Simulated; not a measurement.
All-electron atom: Th+ in [Rn] 6d1 7s2. Calculated with a radial shooting solver on a logarithmic mesh with Libxc functionals: scalar-relativistic Kohn-Sham, SCAN, spin-unpolarised, spherical densities, finite nucleus; meta-GGA in the generalised Kohn-Sham scheme; Fermi nuclear charge, rms radius 5.7848 fm.

Radial electron density D(r) = 4 pi r^2 rho(r):

r (bohr)  D(r) (e/bohr)
0.001438          31.46
0.001688          38.28
0.001981          46.20
0.002324          55.23
0.002706          64.78
0.003176          75.66
0.003727          87.08
0.004338          97.95
0.005091          108.7
0.005974          118.0
0.007011          125.0
0.008162          128.6
0.009578          128.9
0.01124           125.8
0.01319           120.7
0.01536           115.9
0.01802           113.7
0.02115           117.2
0.02482           127.9
0.02889           143.6
0.0339            161.3
0.03978           173.7
0.04632           174.9
0.05435           164.4
0.06378           148.5
0.07485           138.9
0.08714           143.0
0.1023            157.9
0.12              168.3
0.1408            158.8
0.1639            132.9
0.1924            107.1
0.2258            101.6
0.2628            112.6
0.3084            119.7
0.3619            105.5
0.4247            76.43
0.4945            52.59
0.5803            40.54
0.6809            36.50
0.7991            31.62
0.9303            23.99
1.092             16.41
1.281             11.69
1.503             9.041
1.75              7.090
2.054             4.987
2.41              3.244
2.806             2.145
3.293             1.441
3.864            0.9484
4.535            0.5529
5.279            0.2689
6.195           0.09462
7.27            0.02381
8.531          0.004112
9.932         0.0005295

D(r) has 4 maxima, at r = 0.00898, 0.0438, 0.122, 0.304 bohr, and minima at 0.0179, 0.0773, 0.215 bohr, inside which lie 1.85, 10.88, 30.00 electrons.

Cost: the calculation behind this took 0.26 s (wall time) on one thread (processor not recorded).
